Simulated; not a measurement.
Calculated with an electronic-structure code (gas phase, PBE0-D4/def2-TZVP geometries, no zero-point term in ΔE). CBS: MP2 limit from def2 TZ/QZ plus the TZ coupled-cluster correction, frozen cores. This one scheme is used for every species. DFT in def2-TZVPP. One conformer a species, not always the lowest.

Consider the hydrogenolysis of a C–F bond: `FC(F)OC(F)(F)F` + H₂ → `FCOC(F)(F)F` + H–F.

```json
{"level": "ωB97X-V", "ΔE (kcal/mol)": "-13.1"}
{"level": "ωB97M-V", "ΔE (kcal/mol)": "-13.4"}
```

(1) What does CCSD(T)/CBS give? (An estimate is asked.)

Largest T1 diagnostic among the species: 0.012.

## Answers

(1) The program gave: -16.8 kcal/mol. The listed levels differ from it by 3.7, 3.4 kcal/mol.

From PBE to PBE0 (25 % exact exchange), in def2-TZVPP and without D4, ΔE moves by −1.0 kcal/mol.

CCSD(T)/CBS has its own doubt, a few kJ/mol and more with outer-core shells, so smaller differences from it don't rank the levels.

Wall times of runs on species here: PBE0-D4/def2-TZVP relaxation (4 runs), 0.15 to 31 s each. They ran on 2 to 4 threads of AMD EPYC 7R13 or Arm Neoverse V1 (where recorded), plus one NVIDIA H100 GPU for one of the runs. Some shared hosts and GPUs; development build.
